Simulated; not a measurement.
Question: These are the eigenvalues of the occupied orbitals of an atom or ion with whole-number occupations (hartree). Calculated with a radial shooting solver on a logarithmic mesh with Libxc functionals: scalar-relativistic Kohn-Sham, PBE, spin-polarised, spherical densities, finite nucleus; Fermi nuclear charge, rms radius of each element as measured or else 0.836 A^(1/3) + 0.57 fm.

orbital  eigenvalue
1s down   -4854.113
1s up     -4854.113
2s up     -927.4094
2s down   -927.4086
2p up     -755.9218
2p down   -755.9210
3s up     -238.9095
3s down   -238.8815
3p up     -191.8801
3p down   -191.8505
3d up     -154.2570
3d down   -154.2337
4s up     -63.49807
4s down   -63.48030
4p up     -48.16110
4p down   -48.14649
4d up     -33.84510
4d down   -33.82877
4f up     -19.09851
4f down   -19.07194
5s up     -15.25270
5s down   -15.16575
5p up     -10.39947
5p down   -10.28676
5d up      -5.58999
5d down    -5.45593
6s up      -3.07167
6s down    -2.94938
6p up      -1.89432
6p down    -1.80572
5f up      -1.22193
5f down    -1.09009

Which element is it, and in what charge state? The configuration may be excited. Open shells, if any, are filled with parallel spins first.

Answer: Z = 97, berkelium, charge +3: Bk3+ in [Rn] 5f8. The list shows which subshells hold electrons but not how many an open one holds; the 1s level, -4854.1 hartree, gives Z - s = 98.5 by -(Z - s)^2/2, which with screening and relativity narrows Z to a few neighbours, and the depths of the outer levels then fix element, charge and occupations together.

Run time: the calculation behind this needed 0.36 s (wall time) on one thread (processor not recorded).
